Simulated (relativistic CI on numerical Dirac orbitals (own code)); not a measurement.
# Sensitivity of the levels of Db85+ to α and to the nuclear radius

These numbers are calculated, not measured: Dirac-Coulomb-Breit CI, orbitals from a KLI potential per configuration, derivatives by finite differences, unscaled Slater integrals, QED left out (own radial code, finite nucleus).

Configuration list (outside the closed core [Ne]): 3s²3p⁶3d², 3s²3p⁵3d³, 3s²3p⁴3d⁴, 3s3p⁶3d³, 3s3p⁵3d⁴, 3s²3p⁶3d4s, 3s²3p⁶3d4p, 3s²3p⁶4s². Levels of other configurations are missing.

With x = (α/α₀)² − 1 an excitation energy changes as ω = ω₀ + qx; K = 2q/ω₀ is the relative enhancement. Terms are leading LS components, so labels can repeat. The field-shift factor is F = δν/δ⟨r²⟩ for the transition from the lowest level.

Lowest level 3s²3p⁶3d² ³F2.

| Level | ω₀ (cm⁻¹) | q (cm⁻¹) | K | F (GHz/fm²) |
| --- | --- | --- | --- | --- |
| 3s²3p⁶3d² ³P0 | 320887 | 49800 | 0.31 | 12.4 |
| 3s²3p⁶3d² ³F3 | 3053557 | 3.236e+06 | 2.12 | 519 |
| 3s²3p⁶3d² ³P2 | 3184683 | 3.243e+06 | 2.04 | 516 |
| 3s²3p⁶3d² ¹G4 | 3223414 | 3.221e+06 | 2 | 523 |
| 3s²3p⁶3d² ³P1 | 3263758 | 3.274e+06 | 2.01 | 519 |
| 3s²3p⁵3d³ ³D°2 | 3614439 | 432100 | 0.239 | 368 |
| 3s²3p⁵3d³ ³P°1 | 3712070 | 461700 | 0.249 | 372 |
| 3s²3p⁵3d³ ³F°3 | 3734270 | 417400 | 0.224 | 375 |
| 3s²3p⁵3d³ ³P°0 | 3738330 | 458600 | 0.245 | 363 |
| 3s²3p⁶3d² ³F4 | 6204256 | 6.475e+06 | 2.09 | 1040 |
| 3s²3p⁶3d² ¹D2 | 6324557 | 6.501e+06 | 2.06 | 1040 |
| 3s²3p⁵3d³ ⁵F°3 | 6537009 | 3.645e+06 | 1.12 | 896 |
| 3s²3p⁵3d³ ⁵G°4 | 6603825 | 3.628e+06 | 1.1 | 906 |

At this charge energies of transitions that change n are usually good to better than 1 %, and those within a shell (Δn = 0) to a few per cent.
